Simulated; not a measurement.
Calculated with an electronic-structure code (gas phase, PBE0-D4/def2-TZVP geometries, no zero-point term in ΔE). CCSD(T)/CBS is the MP2 limit (def2-TZVPP, def2-QZVPP) plus CCSD(T) − MP2 in def2-TZVPP, frozen cores. DFT in def2-TZVPP. B3LYP here is the variant with VWN-RPA as its local correlation; programs differ in this. Elements past krypton have def2 core potentials. For Te outer-core shells are correlated without core-valence functions, which leaves a few kJ/mol of doubt a bond. Each species was taken in one conformer, which may not be the lowest.

Reaction (formal exchange of groups at a Te–C bond): `[TeH]C1[O][AlH][SiH2]1` + `FCS` → `FC(S)[TeH]` + `C1[O][AlH][SiH2]1`

```json
{"level": "PBE0-D4", "ΔE (kJ/mol)": "25.6", "difference from CCSD(T)/CBS": "-1.8"}
{"level": "B3LYP-D4", "ΔE (kJ/mol)": "24.9", "difference from CCSD(T)/CBS": "-2.5"}
{"level": "B2PLYP", "ΔE (kJ/mol)": "24.1", "difference from CCSD(T)/CBS": "-3.3"}
{"level": "PBE0", "ΔE (kJ/mol)": "23.1", "difference from CCSD(T)/CBS": "-4.3"}
{"level": "MP2/def2-TZVPP", "ΔE (kJ/mol)": "30.0", "difference from CCSD(T)/CBS": "2.6"}
{"level": "SCS-MP2/def2-TZVPP", "ΔE (kJ/mol)": "27.3", "difference from CCSD(T)/CBS": "-0.1"}
{"level": "HF/def2-QZVPP", "ΔE (kJ/mol)": "24.7", "difference from CCSD(T)/CBS": "-2.7"}
{"level": "MP2/def2-QZVPP", "ΔE (kJ/mol)": "30.4", "difference from CCSD(T)/CBS": "3.0"}
{"level": "SCS-MP2/def2-QZVPP", "ΔE (kJ/mol)": "27.8", "difference from CCSD(T)/CBS": "0.4"}
{"level": "HF/CBS(def2)", "ΔE (kJ/mol)": "24.8", "difference from CCSD(T)/CBS": "-2.6"}
{"level": "CCSD(T)/CBS", "ΔE (kJ/mol)": "27.4", "difference from CCSD(T)/CBS": "0"}
```

Largest T1 diagnostic among the species: 0.016.

The D4 term adds +4.4 kJ/mol with B3LYP and +2.6 kJ/mol with PBE0; it sums over pairs of atoms, weighted by their polarisabilities, and B3LYP, whose exchange is more repulsive, gets the larger term. In def2-TZVPP, CCSD(T) changes the Hartree–Fock value by +3.1 kJ/mol (the triples alone add +1.2 kJ/mol) and MP2 changes it by +6.0 kJ/mol.

CCSD(T)/CBS has its own doubt, a few kJ/mol and more with outer-core shells, so smaller differences from it don't rank the levels.

Wall-clock times of runs on species here (6 to 10 atoms): PBE0-D4/def2-TZVPP single point (4 runs), 1.4 to 4.9 s each on 2 to 4 threads; B3LYP-D4/def2-TZVPP single point (4 runs), 1.9 to 8 s each on 2 to 4 threads; MP2/def2-QZVPP single point (4 runs), 7 to 29 s each on 2 to 4 threads; PBE0-D4/def2-TZVP relaxation (4 runs), 13 to 71 s each on 2 to 4 threads; PBE0-D4/def2-TZVP vibrational analysis (3 runs), 38 s to 2.5 min each on 2 threads; CCSD(T)/def2-TZVPP single point (4 runs), 14 s to 5 min each on 2 to 4 threads. They ran on Arm Neoverse V1 or Intel Xeon 6975P-C. The hosts were shared, and the program was a development build.
